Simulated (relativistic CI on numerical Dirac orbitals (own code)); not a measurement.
# Inner-shell lines of Sm27+

These numbers are calculated, not measured: Dirac-Coulomb-Breit CI, orbitals from a KLI potential per configuration, model QED, unscaled Slater integrals (own radial code, finite nucleus).

Configuration list (outside the closed core [Ar]): 3d¹⁰4s²4p⁵, 3d⁹4s²4p⁶, 3d⁹4s²4p⁵4f, 3d⁹4s²4p⁵5p, 3d⁹4s4p⁶4f, 3d⁹4s4p⁶5p, 3d¹⁰4s4p⁶. Levels of other configurations are missing.

The table holds the strongest lines. The upper levels have an inner-shell vacancy. Auger decay, open to those above the ionisation limit, is not computed, and radiative decays to configurations outside the model are missing too. Absolute energies can be off by a few tenths of a per cent, so close lines can change order. LS names give the leading component, which can be well under half, for lower levels too. Brackets number the levels in order of energy.

| λ (Å) | Upper | Lower | A (s⁻¹) | gA (s⁻¹) |
| --- | --- | --- | --- | --- |
| 13.1326 | 3d⁹4s²4p⁶ ²D3/2 [5] | 3d¹⁰4s²4p⁵ ²P°1/2 [2] | 1.52e+12 | 6.09e+12 |
| 13.0171 | 3d⁹4s²4p⁶ ²D5/2 [4] | 3d¹⁰4s²4p⁵ ²P°3/2 [1] | 1.53e+12 | 9.16e+12 |
| 10.2454 | 3d⁹4s²4p⁵4f ⁴P1/2 [31] | 3d¹⁰4s²4p⁵ ²P°3/2 [1] | 2.07e+12 | 4.14e+12 |
| 10.2385 | 3d⁹4s4p⁶4f ²P°3/2 [130] | 3d¹⁰4s4p⁶ ²S1/2 [3] | 7.07e+11 | 2.83e+12 |
| 10.2303 | 3d⁹4s²4p⁵4f ²D3/2 [34] | 3d¹⁰4s²4p⁵ ²P°3/2 [1] | 7.48e+11 | 2.99e+12 |
| 10.2081 | 3d⁹4s²4p⁵4f ²D3/2 [39] | 3d¹⁰4s²4p⁵ ²P°3/2 [1] | 1.19e+12 | 4.75e+12 |
| 10.1847 | 3d⁹4s²4p⁵4f ²F5/2 [44] | 3d¹⁰4s²4p⁵ ²P°3/2 [1] | 5.49e+12 | 3.30e+13 |
| 10.1789 | 3d⁹4s²4p⁵4f ⁴P1/2 [45] | 3d¹⁰4s²4p⁵ ²P°3/2 [1] | 1.57e+13 | 3.14e+13 |
| 10.1786 | 3d⁹4s²4p⁵4f ²P3/2 [100] | 3d¹⁰4s²4p⁵ ²P°1/2 [2] | 1.23e+12 | 4.92e+12 |
| 10.173 | 3d⁹4s²4p⁵4f ⁴F5/2 [46] | 3d¹⁰4s²4p⁵ ²P°3/2 [1] | 1.57e+13 | 9.42e+13 |
| 10.1674 | 3d⁹4s4p⁶4f ⁴D°1/2 [140] | 3d¹⁰4s4p⁶ ²S1/2 [3] | 2.04e+13 | 4.09e+13 |
| 10.1617 | 3d⁹4s4p⁶4f ²D°3/2 [141] | 3d¹⁰4s4p⁶ ²S1/2 [3] | 2.15e+13 | 8.61e+13 |
| 10.1615 | 3d⁹4s²4p⁵4f ²D3/2 [101] | 3d¹⁰4s²4p⁵ ²P°1/2 [2] | 2.01e+13 | 8.05e+13 |
| 10.1614 | 3d⁹4s²4p⁵4f ⁴D3/2 [48] | 3d¹⁰4s²4p⁵ ²P°3/2 [1] | 1.88e+13 | 7.51e+13 |
| 10.1585 | 3d⁹4s²4p⁵4f ²P1/2 [102] | 3d¹⁰4s²4p⁵ ²P°1/2 [2] | 2.68e+13 | 5.35e+13 |
| 10.0376 | 3d⁹4s²4p⁵4f ⁴D3/2 [62] | 3d¹⁰4s²4p⁵ ²P°3/2 [1] | 1.32e+12 | 5.27e+12 |
| 10.0215 | 3d⁹4s4p⁶4f ²P°3/2 [148] | 3d¹⁰4s4p⁶ ²S1/2 [3] | 2.28e+12 | 9.11e+12 |
| 10.0165 | 3d⁹4s²4p⁵4f ⁴D1/2 [65] | 3d¹⁰4s²4p⁵ ²P°3/2 [1] | 3.31e+12 | 6.62e+12 |
| 10.006 | 3d⁹4s²4p⁵4f ²P1/2 [70] | 3d¹⁰4s²4p⁵ ²P°3/2 [1] | 4.72e+12 | 9.44e+12 |
| 9.97565 | 3d⁹4s²4p⁵4f ²D3/2 [77] | 3d¹⁰4s²4p⁵ ²P°3/2 [1] | 7.90e+11 | 3.16e+12 |
| 9.96362 | 3d⁹4s²4p⁵4f ²S1/2 [81] | 3d¹⁰4s²4p⁵ ²P°3/2 [1] | 1.20e+12 | 2.39e+12 |
| 9.96272 | 3d⁹4s²4p⁵4f ²D3/2 [82] | 3d¹⁰4s²4p⁵ ²P°3/2 [1] | 2.37e+12 | 9.47e+12 |
| 9.96238 | 3d⁹4s²4p⁵4f ²F5/2 [83] | 3d¹⁰4s²4p⁵ ²P°3/2 [1] | 5.28e+11 | 3.17e+12 |
| 9.95257 | 3d⁹4s²4p⁵4f ²F5/2 [87] | 3d¹⁰4s²4p⁵ ²P°3/2 [1] | 1.39e+12 | 8.36e+12 |
| 9.90308 | 3d⁹4s²4p⁵4f ²S1/2 [98] | 3d¹⁰4s²4p⁵ ²P°3/2 [1] | 1.24e+14 | 2.48e+14 |
| 9.90258 | 3d⁹4s²4p⁵4f ²D5/2 [99] | 3d¹⁰4s²4p⁵ ²P°3/2 [1] | 1.18e+14 | 7.05e+14 |
| 9.89753 | 3d⁹4s²4p⁵4f ²D3/2 [117] | 3d¹⁰4s²4p⁵ ²P°1/2 [2] | 1.22e+14 | 4.89e+14 |
| 9.89643 | 3d⁹4s4p⁶4f ²P°1/2 [156] | 3d¹⁰4s4p⁶ ²S1/2 [3] | 1.26e+14 | 2.52e+14 |
| 9.89352 | 3d⁹4s²4p⁵4f ²P3/2 [100] | 3d¹⁰4s²4p⁵ ²P°3/2 [1] | 1.14e+14 | 4.58e+14 |
| 9.88963 | 3d⁹4s4p⁶4f ²P°3/2 [157] | 3d¹⁰4s4p⁶ ²S1/2 [3] | 1.22e+14 | 4.87e+14 |
| 9.87879 | 3d⁹4s²4p⁵4f ²P1/2 [118] | 3d¹⁰4s²4p⁵ ²P°1/2 [2] | 1.24e+14 | 2.48e+14 |
| 9.87735 | 3d⁹4s²4p⁵4f ²D3/2 [101] | 3d¹⁰4s²4p⁵ ²P°3/2 [1] | 7.81e+12 | 3.12e+13 |
| 9.87451 | 3d⁹4s²4p⁵4f ²P1/2 [102] | 3d¹⁰4s²4p⁵ ²P°3/2 [1] | 1.84e+12 | 3.67e+12 |
| 8.88352 | 3d⁹4s²4p⁵5p ²D5/2 [172] | 3d¹⁰4s²4p⁵ ²P°3/2 [1] | 4.85e+11 | 2.91e+12 |
| 8.8003 | 3d⁹4s²4p⁵5p ²D5/2 [186] | 3d¹⁰4s²4p⁵ ²P°3/2 [1] | 5.78e+11 | 3.47e+12 |

Timing: the calculation behind this took 0.74 s of wall time on one thread (processor not recorded).
